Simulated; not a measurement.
A geometry optimisation was started from the structure below. O3Si3, start arrangement: octahedron, atoms in the order Si-O-Si-O-Si-O.

```xyz
6

Si     0.0000     0.0000     1.2197
O      1.2147     0.0000     0.0000
Si     0.0000     1.2147     0.0000
O     -1.2147     0.0000     0.0000
Si     0.0000    -1.2147     0.0000
O      0.0000     0.0000    -1.2197
```
Charge 0, spin multiplicity 1.

The numbers are results of PBE-D3(BJ)/def2-TZVP, restricted, not measurements.

After 18 energy evaluations the energy has fallen by 479.4 kcal/mol and the atoms rearrange to a network that is planar, 6 bonds (3 O with 2 neighbours, 3 Si with 2 neighbours). Against the start: Si1–Si3 and Si1–Si5 lengthen (1.72 → 3.14 Å). No longer counted as bonds: O2–Si3 (1.72 → 3.34 Å), O4–Si5 (1.72 → 3.34 Å). The end point (D3h): minimum.

Final geometry:
Bonds (Å): Si1–O2 1.688, Si1–O4 1.688, O2–Si5 1.688, Si3–O4 1.688, Si3–O6 1.688, Si5–O6 1.688; angles (°): O2–Si1–O4 102.8, Si1–O2–Si5 137.2, O4–Si3–O6 102.8, Si1–O4–Si3 137.2, O2–Si5–O6 102.8, Si3–O6–Si5 137.2.

The multiplicity was held at 1; other spin states were not compared, and one may lie lower. Bonds are judged by distance (1.2 times the sum of covalent radii, 1.32 for bridging hydrogen, 1.5 where pieces are held stiffly; atoms across a flat four-ring of two O, N, S or halogen bridges, and doubly bridged s-block atoms, are not joined).
